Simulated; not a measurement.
Reaction (substitution at a C–N bond): `NC[SiH](O)O` + HCl → `O[SiH](O)CCl` + NH₃

Calculated with an electronic-structure code (gas phase, PBE0-D4/def2-TZVP geometries, no zero-point term in ΔE). CCSD(T)/CBS adds triple-zeta CCSD(T) − MP2 to the extrapolated MP2 energy (def2 sets, frozen cores). This one scheme is used for every species. DFT in def2-TZVPP. B3LYP here is the variant with VWN-RPA as its local correlation; programs differ in this. Each species was taken in one conformer, which may not be the lowest.

```json
{"level": "r2SCAN-D4", "ΔE (eV)": "-0.22"}
{"level": "B3LYP-D4", "ΔE (eV)": "-0.21"}
{"level": "B3LYP", "ΔE (eV)": "-0.21"}
{"level": "SCS-MP2/def2-QZVPP", "ΔE (eV)": "-0.24"}
```

(1) What does CCSD(T)/CBS give? (Estimate.)

Largest T1 diagnostic among the species: 0.011.

## Answers

(1) Computed: -0.23 eV. The listed levels differ from it by 0.01, 0.02, 0.02, -0.01 eV.

In def2-TZVPP, CCSD(T) changes the Hartree–Fock value by +0.06 eV (the triples alone add −0.01 eV) and MP2 changes it by +0.03 eV.

CCSD(T)/CBS has its own doubt, a few kJ/mol and more with outer-core shells, so smaller differences from it don't rank the levels.

Wall-clock times of runs on species here (2 to 12 atoms): PBE0-D4/def2-TZVPP single point (4 runs), 0.2 to 3 s each; CCSD(T)/def2-TZVPP single point (4 runs), 0.25 s to 3.7 min each. They ran on 2 to 4 threads of AMD EPYC 7R13 or Arm Neoverse V1 (where recorded). Some hosts were shared with other jobs. The program was a development build.
